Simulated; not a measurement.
Values are calculated unless marked as measured or tabulated.
The polonium ion Po4+, 80 electrons, occupied as [Hg] (the NIST ground configuration).

Level of theory: scalar-relativistic Kohn-Sham, LDA (Slater exchange, Perdew-Wang correlation), spin-polarised, spherical densities, finite nucleus; Fermi nuclear charge, rms radius 5.5628 fm (a radial shooting solver on a logarithmic mesh with Libxc functionals).

Energy parts (Ry):
part                        energy
total                  -44341.0807
kinetic                 50421.4259
electron-nucleus      -110711.5413
Hartree                 16728.6977
exchange-correlation     -779.6630

Orbitals (lengths in bohr, moments of r in powers of bohr; <r^-3> diverges for s and p1/2):
orbital  occ.  eigenvalue (Ry)      <r>       <r^4>  <r^-3>      <r^2>
1s          2        -6848.614  0.01555   3.143e-07       -  0.0003360
2s          2        -1238.772  0.06543  0.00004488       -   0.005081
2p          6        -1058.050  0.05969  0.00003779   32540   0.004361
3s          2        -302.9292   0.1689    0.001604       -    0.03263
3p          6        -251.4534   0.1712    0.001807    7617    0.03398
3d         10        -200.3323   0.1552    0.001387   911.0    0.02816
4s          2        -72.70834   0.3704     0.03445       -     0.1548
4p          6        -55.83188   0.3957     0.04649    1902     0.1778
4d         10        -36.74433   0.4145     0.06142   202.5     0.1981
4f         14        -15.77524   0.4289     0.09128   42.17     0.2189
5s          2        -15.64422   0.8082      0.7634       -     0.7313
5p          6        -10.80990   0.9187       1.324   379.6     0.9501
5d         10         -5.41716    1.157       3.743   28.34      1.533
6s          2         -3.99443    1.879       21.88       -      3.929

The highest occupied level is 6s at -54.347 eV. Summed over all electrons, <r^2> = 37.36 bohr^2, which gives a Langevin (diamagnetic) susceptibility term of -29.6 x 10^-6 cm^3/mol. The density falls to 0.001 e/bohr^3 at r = 3.27 bohr. For comparison, the ionisation energy in NIST's Atomic Spectra Database is 57 eV (theoretical). In exact Kohn-Sham theory the highest level is minus the ionisation energy, but local and semilocal functionals leave it too shallow, through self-interaction and a potential that decays too fast; potentials with the right tail come closer. The electron density at the nucleus is 3.473e+06 e/bohr^3 (large components only).

Beside tabulated values, note that scalar-relativistic runs lack spin-orbit coupling.

Run time: the calculation behind this took 0.47 s of wall time on one thread (processor not recorded).
